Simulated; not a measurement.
The francium ion Fr3+ is in [Hg] 6p4. All-electron calculation, scalar-relativistic Kohn-Sham, PBE, spin-polarised, spherical densities, finite nucleus; Fermi nuclear charge, rms radius of each element as measured or else 0.836 A^(1/3) + 0.57 fm. Program: a radial shooting solver on a logarithmic mesh with Libxc functionals. Open shells are filled with parallel spins first. One electron is removed from 6s, 5p, 5d, 6p in turn, with full relaxation. Which removal costs least, and what does each cost?

Answer. 6p 40.764 eV; 6s 59.568 eV; 5d 93.749 eV; 5p 181.02 eV. The 6p electron leaves first.

Cost: 5 timed runs behind this took 0.41 s of wall time each, on one thread (processor not recorded).
